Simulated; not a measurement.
Calculated with an electronic-structure code (gas phase, PBE0-D4/def2-TZVP geometries, no zero-point term in ΔE). CCSD(T)/CBS is the MP2 limit (def2-TZVPP, def2-QZVPP) plus CCSD(T) − MP2 in def2-TZVPP, frozen cores. Functionals use def2-TZVPP. B3LYP here is the variant with VWN-RPA as its local correlation; programs differ in this. def2 core potentials past Kr. For Sb, Te outer-core shells are correlated without core-valence functions, which leaves a few kJ/mol of doubt a bond.

Reaction (formal exchange of groups at the Sb–Te bond): `[SbH2][TeH]` + `CCC` → `C[CH](C)[SbH2]` + H₂Te

Task: Is it downhill or uphill in electronic energy at CCSD(T)/CBS, and by how much? (Estimate.)

Result: the program gave: Uphill: ΔE = +1.12 eV.

Task: What do these levels give: LDA (SPW92), revPBE-D4, B3LYP-D4, r2SCANh-D4, BHLYP-D4, B3LYP, RPA@PBE/def2-TZVPP, HF/def2-SVP, MP2/def2-TZVPP, SCS-MP2/def2-QZVPP, HF/CBS(def2), MP2/CBS(def2)? (Best estimate.)

Result: Computed: LDA (SPW92) 1.08, revPBE-D4 1.10, B3LYP-D4 1.18, r2SCANh-D4 1.19, BHLYP-D4 1.24, B3LYP 1.26, RPA@PBE/def2-TZVPP 0.94, HF/def2-SVP 1.39, MP2/def2-TZVPP 1.04, SCS-MP2/def2-QZVPP 1.11, HF/CBS(def2) 1.35, MP2/CBS(def2) 1.15 eV.

Largest T1 diagnostic among the species: 0.012.

The D4 term adds −0.08 eV with B3LYP and −0.05 eV with PBE0; it sums over pairs of atoms, weighted by their polarisabilities, and B3LYP, whose exchange is more repulsive, gets the larger term. Leaving LDA and LC-ωPBE aside and taking each functional with its dispersion term where it has one, the values, not all of them listed here, spread over 0.15 eV, from B97M-V to BHLYP-D4. LDA lies −0.13 eV from PBE without D4. From r2SCAN to r2SCAN0 (25 % exact exchange), in def2-TZVPP and without D4, ΔE moves by +0.04 eV.

Wall times of runs on species here (3 to 13 atoms): revPBE-D4/def2-TZVPP single point (4 runs), 0.3 to 2 s each; BHLYP-D4/def2-TZVPP single point (4 runs), 0.3 to 2.6 s each; B97M-V/def2-TZVPP single point (4 runs), 0.9 to 9 s each; PBE0-D4/def2-TZVP vibrational analysis (4 runs), 1.5 s to 1.8 min each. They ran on 2 to 4 threads of Arm Neoverse V2 (where recorded). Some hosts were shared with other jobs. The program was a development build.
